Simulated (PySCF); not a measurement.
## Run times: curium in cc-pwCVTZ-X2C

Measured wall times of calculations with PySCF 2.14 in cc-pwCVTZ-X2C (13s12p10d8f4g1h, 202 functions), with scalar relativity by spin-free X2C-1e, run from one Python driver. Hardware: 1 thread of Intel(R) Xeon(R) 6975P-C on a shared host, 3 GiB allowed. The two-electron integrals over 202 functions were computed once and kept in memory (110 CPU seconds with the set-up); the times below exclude them. Kohn-Sham runs start from converged Hartree-Fock orbitals.

Launch command (the driver calls PySCF for each step listed in the task file):

```bash
OMP_NUM_THREADS=1 python atomrun2.py TASK.json OUT
```

```json
{"species": "Cm²⁺ [Rn] 5f8", "step": "UHF with spin-orbit constants", "iterations": "8", "wall time (s)": "24"}
{"species": "Cm²⁺ [Rn] 5f8", "step": "LDA", "iterations": "8", "wall time (s)": "5.4"}
{"species": "Cm²⁺ [Rn] 5f8", "step": "PBE", "iterations": "10", "wall time (s)": "11"}
{"species": "Cm²⁺ [Rn] 5f8", "step": "PBE0", "iterations": "8", "wall time (s)": "18"}
{"species": "Cm²⁺ [Rn] 5f8", "step": "r2SCAN", "iterations": "11", "wall time (s)": "23"}
{"species": "Cm²⁺ [Rn] 5f8", "step": "MP2 (16 electrons)", "iterations": "", "wall time (s)": "7.9"}
```

Q: Roughly how long does MP2 (34 electrons) take for Cm²⁺ [Rn] 5f8 here?

A: About 11 s.

Peak memory of the process: 3.1 GiB. Times on a shared host vary from run to run.
